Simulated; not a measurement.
3,4-difluoro-2H-oxete (C3H2F2O), SMILES FC1=C(F)OC1.

Geometry: B3LYP-D3(BJ)/def2-SVP.

Two levels are set side by side: PBE/def2-SVPD and CAM-B3LYP/def2-SVPD. Energy differences of separate SCF runs at the same geometry; the states with an electron removed or added have multiplicity 2 and 2. Differences are taken from unrounded values.

```csv
quantity,CAM-B3LYP
vertical ionisation energy (eV),9.44
vertical singlet–triplet gap (eV),4.40
```

What does PBE give, and how far is it from CAM-B3LYP? (Estimate from the structure and the level; the computed values follow.)


| quantity | PBE | PBE minus CAM-B3LYP |
|---|---|---|
| vertical ionisation energy (eV) | 9.10 | -0.34 |
| vertical singlet–triplet gap (eV) | 4.47 | 0.08 |
